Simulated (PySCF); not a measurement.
All values below come from ωB97X-D3(BJ)/def2-TZVP // PBE0-D3(BJ)/def2-TZVP run with PySCF. Gas-phase values, no solvent. 

Reference species (SMILES): `C1[SiH]=[SiH][SiH2]1` (neutral, multiplicity 1).

```
Item             Value
-------------  -------
HOMO–LUMO gap  8.16 eV
dipole moment   0.72 D
```

Changed species: `[SiH2]1C([SiH2]1)=[SiH2]`.

Task: Predict the effect on the HOMO–LUMO gap and dipole moment.

Result: the HOMO–LUMO gap rises by 0.53 eV, to 8.69 eV; the dipole moment goes up by 1.33 D, to 2.05 D.
